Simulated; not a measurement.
`[CH3][Ta]([NH2])(=[S])[Cl]` + `O[CH2][Al]([OH])[Cl]` → `[NH2][Ta]([OH])(=[S])[Cl]` + `C[CH2][Al]([OH])[Cl]`  (redistribution)

Calculated with an electronic-structure code (gas phase, PBE0-D4/def2-TZVP geometries, no zero-point term in ΔE). CCSD(T)/CBS is the MP2 limit (def2-TZVPP, def2-QZVPP) plus CCSD(T) − MP2 in def2-TZVPP, frozen cores. Functionals use def2-TZVPP. def2 core potentials past Kr. For Ta outer-core shells are correlated without core-valence functions, which leaves a few kJ/mol of doubt a bond. One conformer a species, not always the lowest.

`[CH3][Ta]([NH2])(=[S])[Cl]`:

Z-matrix (Å, degrees):
```
C
Ta 1 2.143
H 1 1.096 2 109.2
H 1 1.097 2 110.1 3 -118.9
H 1 1.093 2 112.5 3 119.8
N 2 1.950 1 105.4 3 -178.9
S 2 2.153 1 105.6 3 -65.6
Cl 2 2.304 1 107.7 3 58.2
H 6 1.009 2 126.4 1 110.9
H 6 1.013 2 123.0 1 -73.1
```

`O[CH2][Al]([OH])[Cl]`:

Z-matrix (Å, degrees):
```
C
Al 1 1.961
O 1 1.425 2 112.9
H 1 1.101 2 111.5 3 -126.0
H 1 1.095 2 108.9 3 118.3
Cl 2 2.107 1 116.2 3 23.6
O 2 1.684 1 123.2 3 -157.5
H 3 0.960 1 109.1 2 -43.7
H 7 0.956 2 125.1 1 -178.6
```

`[NH2][Ta]([OH])(=[S])[Cl]`:

```xyz
8

N    -1.099    0.937   -0.378
Ta    0.111   -0.538    0.049
O     1.595    0.145    0.991
S     0.689   -1.402   -1.841
Cl   -0.967   -2.086    1.380
H    -1.390    1.631    0.298
H    -1.470    1.150   -1.292
H     2.532    0.164    0.793
```

`C[CH2][Al]([OH])[Cl]`:

Cartesian coordinates in Å:
```
C -1.321 -0.862 0.601
C 0.071 -0.252 0.751
Al 0.770 0.677 -0.804
O 2.304 1.383 -0.755
Cl -0.344 0.833 -2.585
H -1.356 -1.599 -0.205
H -2.072 -0.104 0.364
H -1.642 -1.364 1.518
H 0.803 -1.022 1.023
H 0.094 0.458 1.587
H 2.692 1.851 -1.493
```

```tsv
level	ΔE (kcal/mol)
PBE-D4	-49.8
ωB97X-V	-51.9
ωB97M-V	-51.4
B2PLYP	-51.9
MP2/def2-QZVPP	-52.5
SCS-MP2/def2-QZVPP	-52.1
MP2/CBS(def2)	-52.6
CCSD/CBS(def2)	-51.5
```

Question: What does CCSD(T)/CBS give? (Estimate.)

Answer: The calculation gave: -51.3 kcal/mol. The listed levels differ from it by 1.5, -0.6, -0.1, -0.6, -1.2, -0.8, -1.3, -0.2 kcal/mol.

Largest T1 diagnostic among the species: 0.020.

In def2-TZVPP, CCSD(T) changes the Hartree–Fock value by +2.1 kcal/mol (the triples alone add +0.2 kcal/mol) and MP2 changes it by +0.8 kcal/mol. From PBE to PBE0 (25 % exact exchange), in def2-TZVPP and without D4, ΔE moves by −1.0 kcal/mol.

CCSD(T)/CBS has its own doubt, a few kJ/mol and more with outer-core shells, so smaller differences from it don't rank the levels.

Wall times of runs on species here (8 to 11 atoms): PBE-D4/def2-TZVPP single point (4 runs), 2.4 to 43 s each on 2 to 4 threads, plus one NVIDIA H100 GPU for one of the runs; B97M-V/def2-TZVPP single point (3 runs), 9 to 24 s each on 2 to 4 threads, plus one NVIDIA H100 GPU for one of the runs; MP2/def2-QZVPP single point (4 runs), 14 to 20 s each on 2 to 4 threads, plus one NVIDIA H100 GPU for one of the runs; PBE0-D4/def2-TZVP vibrational analysis (3 runs), 1.8 to 3.3 min each on 2 to 4 threads, plus one NVIDIA H100 GPU for one of the runs. They ran on various AMD EPYC, Arm Neoverse and Intel Xeon processors. The hosts and some GPUs were shared, and the program was a development build.
